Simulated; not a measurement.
Values are calculated unless marked as measured or tabulated.
Task: All-electron atom: Ra82+ in [He] 2s2 2p2 (the NIST ground configuration). Code: a radial shooting solver on a logarithmic mesh with Libxc functionals. Model: scalar-relativistic Kohn-Sham, SCAN, spin-polarised, spherical densities, finite nucleus; open shells are filled with parallel spins first (spin-orbit coupling, left out, can overturn this in heavy ions); meta-GGA in the generalised Kohn-Sham scheme; Fermi nuclear charge, rms radius 5.7211 fm. Some entries of the table are withheld. Estimate them.

| orbital | occ. | eigenvalue (hartree) | <r> (bohr) |
|---|---|---|---|
| 1s up | 1 | (1) | 0.01453 |
| 1s down | 1 | (2) | 0.01452 |
| 2s up | 1 | -1037.819 | (3) |
| 2s down | 1 | -1033.588 | (4) |
| 2p up | 2 | -931.5444 | 0.05417 |

Result: 
(1) 1s up eigenvalue (hartree): -4206.439
(2) 1s down eigenvalue (hartree): -4203.860
(3) 2s up <r> (bohr): 0.05940
(4) 2s down <r> (bohr): 0.05951

The run behind this took 0.08 s of wall time on one thread (processor not recorded).
